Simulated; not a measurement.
Consider the cleavage of the Zn–Si bond: `FC[SiH2][ZnH]` + `C[SiH2]N` → `C[SiH2][NH][ZnH]` + `FC[SiH3]`.

Computed with an electronic-structure code on PBE0-D4/def2-TZVP structures; ΔE is electronic, products minus reactants. CCSD(T)/CBS adds triple-zeta CCSD(T) − MP2 to the extrapolated MP2 energy (def2 sets, frozen cores). DFT in def2-TZVPP. Scalar relativity is left out up to krypton. Each species was taken in one conformer, which may not be the lowest.

CCSD(T)/CBS gives -22.0 kJ/mol.

Another level gave -14.5 kJ/mol. Which?
A. CCSD/def2-TZVPP
B. BHLYP/def2-TZVPP
C. BLYP/def2-TZVPP
D. PBE0/def2-TZVPP

B. BHLYP -14.5, PBE0 -4.7, CCSD/def2-TZVPP -23.1, BLYP -10.4 kJ/mol.

Largest T1 diagnostic among the species: 0.014.

The D4 term adds −3.8 kJ/mol with B3LYP and −1.9 kJ/mol with PBE0; it sums over pairs of atoms, weighted by their polarisabilities, and B3LYP, whose exchange is more repulsive, gets the larger term. Leaving LDA and LC-ωPBE aside and taking each functional with its dispersion term where it has one, the values, not all of them listed here, spread over 14.7 kJ/mol, from B2PLYP to PBE-D4. LDA lies −8.1 kJ/mol from PBE without D4. At CCSD(T), def2-SVP lies −3.5 kJ/mol from the extrapolated value and def2-TZVPP −2.4 kJ/mol.

B3LYP here is the variant with VWN-RPA as its local correlation; programs differ in this.

CCSD(T)/CBS has its own doubt, a few kJ/mol, so smaller differences from it don't rank the levels.

Wall-clock times of runs on species here (8 to 11 atoms): CCSD(T)/def2-SVP single point (2 runs), 1.2 to 2 s each on 2 threads; PBE0-D4/def2-TZVP vibrational analysis (4 runs), 55 s to 2.6 min each on 2 to 4 threads. They ran on Arm Neoverse V2 or Intel Xeon Platinum 8488C (where recorded). Some hosts were shared, so the times are rough. The program was a development build.
